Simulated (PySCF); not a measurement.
From one molecule to another.

First species: C6H6F2.
InChI=1S/C6H6F2/c1-2-3-4-5(7)6(4)8/h3H,2H2,1H3

Second species: N-methylpyrrolidin-2-one, C5H9NO.
InChI=1S/C5H9NO/c1-6-4-2-3-5(6)7/h2-4H2,1H3

Levels: CAM-B3LYP/def2-SVPD for HOMO energy, LUMO energy, HOMO–LUMO gap and static isotropic polarisability; TDDFT CAM-B3LYP/def2-SVPD for lowest singlet excitation; TDA CAM-B3LYP/def2-SVPD for lowest triplet excitation (Tamm–Dancoff); ΔSCF CAM-B3LYP/def2-SVPD for vertical ionisation energy. Geometries: PBE0-D3(BJ)/def2-SVP. Each species is one conformer at its optimised geometry, gas phase, non-relativistic unless stated; the electronic structure was computed with PySCF and density fitting.

Dipoles, sizes and rotational constants follow the conformer. The torsions of the flexible species, by atom-mapped SMILES:
- `[CH3:1][CH2:2][CH:3]=[C:4]1[C:5]([F:6])=[C:7]1[F:8]`: C1–C2–C3–C4 -118°

The conformers of `CN1CCCC1=O` aren't listed.

```tsv
property	column X	column Y
HOMO energy	-8.34 eV	-7.36 eV
LUMO energy	1.12 eV	0.52 eV
HOMO–LUMO gap	9.46 eV	7.88 eV
lowest singlet excitation	5.85 eV	4.75 eV
lowest triplet excitation (Tamm–Dancoff)	5.27 eV	4.10 eV
static isotropic polarisability	69.0 au	73.6 au
vertical ionisation energy	9.05 eV	8.15 eV
```

Q: Which column belongs to which species?

A: Column X is the second species and column Y the first. The first has 14 atoms and 60 electrons, the second 16 and 54.

Q: How does each property change from the first species to the second?

A: HOMO energy -0.98 eV; LUMO energy +0.60 eV; HOMO–LUMO gap +1.58 eV; lowest singlet excitation +1.10 eV; lowest triplet excitation (Tamm–Dancoff) +1.17 eV; static isotropic polarisability -4.6 au; vertical ionisation energy +0.90 eV.

On the first: The ΔSCF ionisation energy exceeds −ε(HOMO) by 0.79 eV with CAM-B3LYP. In wavenumbers S1 is 38300 cm⁻¹ (1 eV = 8065.54 cm⁻¹).

On the second: The 10 singlets span 5.85 to 8.41 eV, and their oscillator strengths add up to 0.35. The ΔSCF ionisation energy exceeds −ε(HOMO) by 0.71 eV with CAM-B3LYP.

Of two timed runs behind this (TDDFT CAM-B3LYP/def2-SVPD; inputs of 14 to 16 atoms), the shorter took 2.3 min of wall time and the longer 4.9 min, on one thread of Arm Neoverse N1 (where recorded). Some hosts were shared, so the times are rough.
